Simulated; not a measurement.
`C=[CH][AlH][F]` and `C=[CH][AlH][Cl]` differ in one element.

PBE0-D4/def2-TZVP geometries, multiplicity 1. Each molecule was computed in one conformer, which needn't be the lowest.

```
                                                                                  property  `C=[CH][AlH][F]`
                                                      HOMO–LUMO gap (PBE0/def2-TZVPP) / eV              6.96
                                        size of the dipole moment (ωB97M-V/def2-TZVPP) / D              1.94
                                          size of the dipole moment (B3LYP/def2-TZVPP) / D              2.00
                                                       LUMO energy (B3LYP/def2-TZVPP) / eV             -1.63
ideal-gas entropy at 298 K and 1 bar (rigid rotor, harmonic PBE0-D4/def2-TZVP) / J/(mol·K)               312
                                                     HOMO energy (ωB97M-V/def2-TZVPP) / eV            -10.58
```

(1) Give the same properties after the change, and the shifts. (Estimate.)

Answers

(1) The program gave:
```csv
property,`C=[CH][AlH][Cl]`,shift
HOMO–LUMO gap (PBE0/def2-TZVPP) / eV,6.60,-0.36
size of the dipole moment (ωB97M-V/def2-TZVPP) / D,1.78,-0.16
size of the dipole moment (B3LYP/def2-TZVPP) / D,1.80,-0.20
LUMO energy (B3LYP/def2-TZVPP) / eV,-1.89,-0.26
"ideal-gas entropy at 298 K and 1 bar (rigid rotor, harmonic PBE0-D4/def2-TZVP) / J/(mol·K)",322,10
HOMO energy (ωB97M-V/def2-TZVPP) / eV,-10.49,0.09
```

With PBE0 the HOMO rises by 0.07 eV and the LUMO falls by 0.29 eV, so the gap narrows by about 0.36 eV. PBE moves the HOMO by 0.05 eV and ωB97M-V by 0.09 eV. Dipoles are sizes alone; their direction can turn.

B3LYP here is the variant with VWN-RPA as its local correlation; programs differ in this.

Positive LUMOs are unbound, so they and the gaps depend on the basis.

Wall times of runs on species here (8 atoms): PBE0-D4/def2-TZVPP single point (2 runs), 1.5 to 3.5 s each; B97M-V/def2-TZVPP single point (2 runs), 3.9 to 9.5 s each; wB97M-V/def2-TZVPP single point (2 runs), 5 to 12 s each; PBE0-D4/def2-TZVP relaxation (2 runs), 15 to 25 s each; PBE0-D4/def2-TZVP vibrational analysis (2 runs), 58 s to 2.1 min each. They ran on 2 threads (processor not recorded). The program was a development build.
